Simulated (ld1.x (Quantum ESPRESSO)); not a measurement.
## astatine (At): ultrasoft pseudisation with PBEsol, scalar-relativistic reference atom.

ld1.x (Quantum ESPRESSO) 7.5 input, shortened:

```
&input
   title='At', zed=85., rel=1, dft='PBESOL', iswitch=3,
   config='[Xe] 4f14 5d10 6s2 6p3 6d-2'
 /
 &inputp
   pseudotype=3, tm=.true., lloc=-1, rcloc=2.05,
   nlcc=.true., new_core_ps=.true.,
   which_augfun='PSQ', rmatch_augfun_nc=.true.
 /
6
6S  1  0   2.00   0.00  1.80  1.90  0.0
6S  1  0   0.00  -1.45  1.80  1.90  0.0
6P  2  1   3.00   0.00  1.70  2.25  0.0
6P  2  1   0.00   3.10  1.70  2.25  0.0
6D  3  2  -2.00   0.20  1.65  2.25  0.0
6D  3  2  -2.00   1.60  1.65  2.25  0.0
 &test
   configts(1)='6s2 6p3'
 /
```

- Cutoffs needed: 10 Ry and 21 Ry (the cutoffs (Ry, on a coarse ladder) from which the occupation-weighted sum of valence levels, in a spherical-Bessel basis at the reference potential, stays within 10 and 1 mRy of its value at 400 Ry)
- Ghost test: no extra level below or beside the all-electron valence levels (s, p, d, f tested) (spherical-Bessel basis up to 400 Ry, 20 bohr box)
- Largest excitation error: -291 meV (all-electron minus pseudo) for 6s2 6p1, out of 7 test configurations
- Lowest eigenvalue of the overlap operator: 0.37 (s channel)
- Density cutoff estimated by the generator: 141 Ry

The run behind this needed 3.3 s on one thread (processor not recorded).
